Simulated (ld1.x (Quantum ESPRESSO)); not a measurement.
## Logarithmic derivatives: Po, TM

polonium, norm-conserving Troullier–Martins (Kleinman–Bylander form), made with ld1.x (Quantum ESPRESSO) 7.5 (LDA (PZ), fully relativistic). Core [Xe] 4f14 5d10, reference 6s2 6p1 (charge +3). Waves: 6p (bound): rc 2.25 bohr; 6d channel at -0.1 Ry: rc 2.15 bohr; 6s (bound): rc 1.55 bohr. Local part: the s channel. Core correction: Bessel-smoothed model core inside 1.50 bohr.

Open shells are filled in proportion to 2j + 1 (rel_dist='average').

The phase is arctan(r·u′/u) with u = r·R(r), unwrapped; energies in Ry, scanned from -5 to 5 Ry. A pole is an energy at which the radial function vanishes at the test radius. The pseudo phase is shifted by a multiple of π to meet the all-electron one at the reference energy, and phase errors are pseudo minus all-electron; the curves can meet again beyond the range given. Levels narrower than the energy grid can be missing from the lists of poles.

```tsv
channel	radius (bohr)	reference energy (Ry)	poles, all-electron	poles, pseudo	unbroken range about the reference energy with phases within 0.05 rad	phase error 1 Ry above the reference energy (rad)
s	2.46	-3.24	-2.01	-2.04, 3.11	below -0.2	-0.004
p1/2	2.46	-2.43	-0.63	-0.67	below 2.2	-0.002
p3/2	2.46	-2.16	0.24	0.09	below 1.8	-0.005
d3/2	2.46	-0.10	-4.62, 2.97	2.35	-3.4 to 2.6	-0.017
d5/2	2.46	-0.10	-4.34, 3.21	2.40	-2.6 to 2.1	-0.024
```

Phases in the p3/2 channel:

```tsv
E (Ry)	all-electron	pseudo
-5.00	1.282	1.278
-4.74	1.261	1.257
-4.48	1.236	1.232
-4.22	1.204	1.200
-3.96	1.163	1.159
-3.70	1.109	1.103
-3.44	1.031	1.026
-3.18	0.915	0.909
-2.92	0.726	0.720
-2.66	0.401	0.396
-2.40	-0.106	-0.108
-2.14	-0.626	-0.626
-1.88	-0.970	-0.971
-1.62	-1.170	-1.173
-1.36	-1.293	-1.297
-1.10	-1.375	-1.381
-0.84	-1.434	-1.441
-0.58	-1.478	-1.487
-0.32	-1.513	-1.523
-0.06	-1.542	-1.554
0.20	-1.567	-1.581
0.46	-1.589	-1.606
0.72	-1.609	-1.630
0.98	-1.628	-1.653
1.24	-1.647	-1.676
1.50	-1.665	-1.702
1.76	-1.683	-1.730
2.02	-1.703	-1.762
2.28	-1.724	-1.802
2.54	-1.747	-1.853
2.80	-1.773	-1.924
3.06	-1.804	-2.031
3.32	-1.843	-2.210
3.58	-1.891	-2.549
3.84	-1.955	-3.150
4.10	-2.044	-3.763
4.36	-2.179	-4.113
4.62	-2.395	-4.298
4.88	-2.751	-4.406
```

Cost: the run behind this took 2 s on one thread (processor not recorded).
